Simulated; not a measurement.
Kinetic energies: the exact non-interacting value of the Kohn-Sham orbitals and orbital-free approximations, as 100 (|E| - |E exact|)/|E exact|, negative where the magnitude is too small. Species: Cd [Kr] 4d10 5s2; Rb+ [Kr]; Rn3+ [Hg] 6p3; Fr76+ [Ne] 3s1. All-electron calculation, non-relativistic Kohn-Sham, exchange-only B88, spin-polarised, spherical densities, point nucleus. Program: a radial shooting solver on a logarithmic mesh with Libxc functionals. Every spin shell is full or empty, so the densities are truly spherical. Functionals are evaluated on that one density, not self-consistently.

| functional | Cd | Rb+ | Rn3+ | Fr76+ |
|---|---|---|---|---|
| exact (hartree) | 5465.19 | 2938.25 | 21864.7 | 14738.1 |
| Thomas-Fermi | -5.35 | -5.81 | -4.50 | -6.15 |
| von Weizsacker | -57.89 | -54.08 | -65.45 | -46.22 |
| TF + vW | +36.76 | +40.11 | +30.05 | +47.63 |
| TF + vW/9 | -0.67 | -0.71 | -0.66 | -0.17 |
| TF + vW/5 | +3.07 | +3.37 | +2.41 | +4.61 |
| LC94 | +0.08 | +0.05 | +0.04 | +0.50 |
| revAPBEK | +0.31 | +0.33 | +0.19 | +0.86 |
| Thakkar | -0.55 | -0.48 | -0.79 | +0.11 |
| LKT | +19.49 | +21.55 | +15.50 | +27.04 |
| PG1 | +15.32 | +17.02 | +12.07 | +21.95 |
| DePristo-Kress | -0.08 | -0.07 | -0.19 | +0.45 |

Run times: 4 timed runs behind this took 0.08 to 0.28 s of wall time each, on one thread of Arm Neoverse V2. The hosts were shared, so the times are rough.
